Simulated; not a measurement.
BrClH2OSSi, SMILES `O[Si](S)(Cl)Br`. Total charge 0; spin multiplicity 1.

| atom | x (Å) | y (Å) | z (Å) |
| --- | --- | --- | --- |
| O1 | 1.321 | -0.636 | -0.757 |
| Si2 | 0.051 | 0.107 | -0.076 |
| S3 | -0.618 | -1.241 | 1.394 |
| Cl4 | 0.565 | 1.904 | 0.747 |
| Br5 | -1.473 | 0.555 | -1.620 |
| H6 | 1.596 | -0.356 | -1.632 |
| H7 | -1.443 | -0.334 | 1.944 |

Task: What are the harmonic wavenumbers in cm⁻¹ at PBE0-D4/def2-TZVP (finite differences of forces, unscaled)? (An estimate is asked.)

Result: the program gave: 88, 134, 180, 200, 218, 251, 257, 385, 535, 592, 765, 835, 961, 2713, 3912.

Task: Is this a minimum?

Result: Yes, all 15 modes are real.

Task: Give the ideal-gas thermochemistry at 298.15 K and 1 bar (rigid rotor, harmonic oscillator; point group C1, symmetry number 1).

Result: Zero-point energy 71.9 kJ/mol; H(298) − E = 94.9 kJ/mol; entropy 377.9 J/(mol·K), of which translation 174.5, rotation 123.8, vibration 79.6; G(298) − E = -17.8 kJ/mol. Modes under 100 cm⁻¹ are hindered rotations or soft bends, so the harmonic entropy is rough.

Wall-clock times of runs on this molecule (7 atoms): PBE0-D4/def2-TZVP relaxation, 52 s; PBE0-D4/def2-TZVP vibrational analysis, 53 s. They ran on 4 threads of AMD EPYC 9R45. The hosts were shared, so the times are rough. The program was a development build.
